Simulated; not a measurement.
Results of a calculation; reference values are marked as such.
Question: The mean radii <r> (bohr) of the occupied orbitals of an atom or ion are listed with their occupations. Code: a radial shooting solver on a logarithmic mesh with Libxc functionals. Model: scalar-relativistic Kohn-Sham, r2SCAN, spin-polarised, spherical densities, finite nucleus; meta-GGA in the generalised Kohn-Sham scheme; Fermi nuclear charge, rms radius of each element as measured or else 0.836 A^(1/3) + 0.57 fm.

orbital  occ.      <r>
1s down     1  0.01366
1s up       1  0.01366
2s down     1  0.05732
2s up       1  0.05732
2p down     3  0.05340
2p up       3  0.05340
3s up       1   0.1478
3s down     1   0.1478
3p up       3   0.1520
3p down     3   0.1520
3d up       5   0.1384
3d down     5   0.1384
4s up       1   0.3201
4s down     1   0.3202
4p up       3   0.3445
4p down     3   0.3446
4d up       5   0.3578
4d down     5   0.3578
4f up       7   0.3547
4f down     7   0.3547
5s up       1   0.6698
5s down     1   0.6685
5p up       3   0.7531
5p down     3   0.7511
5d up       5   0.8850
5d down     5   0.8825
6s up       1    1.469
6s down     1    1.483
6p up       3    1.772
6p down     3    1.792
5f up       3    1.397

Name the element and its charge. Open shells, if any, are filled with parallel spins first.

Answer: Z = 92, uranium, charge +3: U3+ in [Rn] 5f3. The 1s radius gives Z: for a bare nucleus <r> = (2 gamma + 1)/(2Z) with gamma = sqrt(1 - (Z/c)^2), 0.01349 bohr for Z = 92, and screening makes it slightly larger (0.01366 here). The occupations add up to 89, and the charge is Z minus that.

Run time: the calculation behind this took 0.31 s of wall time on one thread (processor not recorded).
